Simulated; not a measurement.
A set of 12 reactions (substitution), with CCSD(T)/CBS values in kJ/mol:

```tsv
reaction	ΔE
`[SiH3][CH2][AlH][SiH3]` + `[OH][SnH3]` → `[SiH3]C[O][SnH3]` + `[AlH2][SiH3]`	124.5
`CC[O][SnH3]` + H–F → `FC[O][SnH3]` + CH₄	2.8
`CC(C)CC(=O)O` + `O[SiH3]` → `O=C(O)O[SiH3]` + `CC(C)C`	-5.4
`CC(C)CS` + `[SiH3]BN[SiH3]` → `CN([SiH3])B[SiH3]` + `CCCS`	39.4
`C#CCOC` + `C[Si](O)(O)F` → `CO[Si](C)(O)F` + `C#CCO`	12.2
`C=CCBr` + `OC(F)(F)F` → `C=CCOC(F)(F)F` + HBr	30.3
`CCC(C)S` + `OCS` → `COCS` + `CC(C)S`	29.8
`C[SiH2][SiH](C)F` + `N[SiH](N)F` → `CN[SiH](N)F` + `C[SiH2][SiH2]F`	90.6
`CC[SiH2][SiH2]F` + `[CH3][SnH]([OH])[F]` → `CC[O][SnH]([CH3])[F]` + `F[SiH2][SiH3]`	73.1
`C=C(C=N)OC` + `COB(N)O` → `COB(N)OC` + `C=C(O)C=N`	-21.4
`C[N](C)[AlH][NH2]` + `[OH][In]([F])[SH]` → `C[O][In]([F])[SH]` + `C[NH][AlH][NH2]`	34.7
`CC(C)C(C)S` + `CN[SiH](N)F` → `CN(C)[SiH](N)F` + `CCC(C)S`	29.1
```

Isolated molecules relaxed with PBE0-D4/def2-TZVP; ΔE leaves out vibrations. CBS: MP2 limit from def2 TZ/QZ plus the TZ coupled-cluster correction, frozen cores. This one scheme is used for every species. Functionals use def2-TZVPP. B3LYP here is the variant with VWN-RPA as its local correlation; programs differ in this. Elements past krypton have def2 core potentials. For Br, In, Sn outer-core shells are correlated without core-valence functions, which leaves a few kJ/mol of doubt a bond. Scalar relativity is left out up to krypton. One conformer a species, not always the lowest.

Give the mean, mean absolute and largest difference (level minus CCSD(T)/CBS, kJ/mol) for: PBE-D4, PBE0-D4, ωB97X-V, PBE, PBE0, B3LYP, HF/def2-TZVPP, MP2/def2-TZVPP, SCS-MP2/def2-TZVPP, CCSD/def2-TZVPP, HF/def2-QZVPP, MP2/def2-QZVPP, MP2/CBS(def2), CCSD/CBS(def2). (Estimate.)

Computed: 
```
             level  mean  mean absolute  largest
            PBE-D4  -5.0            5.6    -13.8
           PBE0-D4  -3.3            4.0     -9.9
           ωB97X-V  -5.8            5.8    -17.3
               PBE  -5.5            6.3    -17.1
              PBE0  -3.8            4.6    -12.9
             B3LYP  -7.6            7.8    -22.1
     HF/def2-TZVPP  -9.5           10.4    -25.5
    MP2/def2-TZVPP   2.5            2.7      6.3
SCS-MP2/def2-TZVPP  -1.3            2.4     -4.8
   CCSD/def2-TZVPP  -2.4            2.8     -6.8
     HF/def2-QZVPP  -9.6           10.3    -24.5
    MP2/def2-QZVPP   3.7            3.8      7.7
     MP2/CBS(def2)   4.6            4.7      8.8
    CCSD/CBS(def2)  -0.4            0.8     -1.4
```

The largest T1 diagnostic in the set is 0.016, for `C[O][In]([F])[SH]` (customary mark 0.02).

CCSD(T)/CBS is a level of theory with its own doubt, and the functionals carry their triple-zeta basis error, so these figures describe this set and don't rank the functionals.

Wall times of runs on species here (2 to 18 atoms): PBE-D4/def2-TZVPP single point (46 runs), 0.2 to 24 s each on 2 to 8 threads, plus one NVIDIA H100 GPU for 7 of the runs; wB97X-V/def2-TZVPP single point (46 runs), 0.4 to 16 s each on 2 to 8 threads, plus one NVIDIA H100 GPU for 7 of the runs; PBE0-D4/def2-TZVP relaxation (46 runs), 0.76 s to 1.8 min each on 2 to 8 threads, plus one NVIDIA H100 GPU for 8 of the runs; PBE0-D4/def2-TZVP vibrational analysis (31 runs), 1.2 s to 4.3 min each on 2 to 8 threads, plus one NVIDIA H100 GPU for one of the runs. They ran on various AMD EPYC, Arm Neoverse and Intel Xeon processors (where recorded). Some hosts and some GPUs were shared with other jobs. The program was a development build.
